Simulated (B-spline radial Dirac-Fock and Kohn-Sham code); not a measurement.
Method: independent-particle rates on relativistic LDA orbitals of the hole state (multipoles up to L = 3, Coulomb Auger matrix elements, transition energies from Dirac-Fock). Computed with a radial finite-basis atomic code. Free neutral atoms.

Q: Order these holes by natural width, smallest first.
A. Ir L2 (2p1/2)
B. Cr L3 (2p3/2)
C. Rg L3 (2p3/2)
D. At L2 (2p1/2)
E. F K (1s)

A: E (0.196 eV), B (0.332 eV), A (5.29 eV), D (6.65 eV), C (14.4 eV).
